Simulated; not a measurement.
The same path of C₂H₄BN (8 atoms, charge 0, multiplicity 1) was run 3 times with different band settings. The coordinate that changes most is the dihedral H5–B1–N2–C3.

These are results of RKS LDA/def2-SVP, not measurements.

Relaxed end points:

```xyz
8
Properties=species:S:1:pos:R:3
B -0.712 1.240 -0.487
N 0.186 0.164 -0.587
C 0.427 -0.777 0.341
C 0.657 -1.639 1.172
H -0.790 1.993 -1.439
H -1.358 1.364 0.535
H 0.734 0.055 -1.452
H 0.855 -2.400 1.916
```

```xyz
8
Properties=species:S:1:pos:R:3
B -0.712 1.240 -0.486
N 0.186 0.163 -0.588
C 0.427 -0.777 0.340
C 0.657 -1.638 1.172
H -1.355 1.364 0.537
H -0.792 1.991 -1.439
H 0.733 0.055 -1.453
H 0.855 -2.399 1.917
```

Common settings: optimiser quadratic models (default); start path through a guess of the saddle point; force threshold 0.05 eV/Å; iteration limit 60; end points relaxed.

| run | movable images | climbing image | spring |
| --- | --- | --- | --- |
| 1 | 9 | yes | 5.0 eV/Å² |
| 2 | 8 | no | 5.0 eV/Å² |
| 3 | 9 | yes | 50.0 eV/Å² |

What does each run give, and how far can it be trusted?

Run 1: converged after 15 iterations, highest image 1.326 eV above the first end. A vibrational analysis at the climbing image gives one clearly imaginary mode, 625i cm⁻¹: a first-order saddle point.
Run 2: converged after 14 iterations, highest image 1.223 eV above the first end. No image climbed, so the highest image needn't sit at the top of the path.
Run 3: converged after 20 iterations, highest image 1.327 eV above the first end. Another band between the same ends (9 images) ends at a top of the same energy, where a vibrational analysis finds 1 clearly imaginary mode.

Wall time of the runs: LDA/def2-SVP relaxation (2 runs, 8 atoms), 7.2 to 8.3 s each; LDA/def2-SVP vibrational analysis, 36 s; LDA/def2-SVP path search (3 runs, 8 atoms), 2.1 to 2.9 min each. They ran on one thread of Arm Neoverse V1. Launch command: `dft run input.yaml --threads 1 --pin off --max-ram 2048MiB --backend cpu --events-out ev --progress --plain --runs-dir out`. Each time covers all that its run computed. The hosts were shared, and the program was a development build.
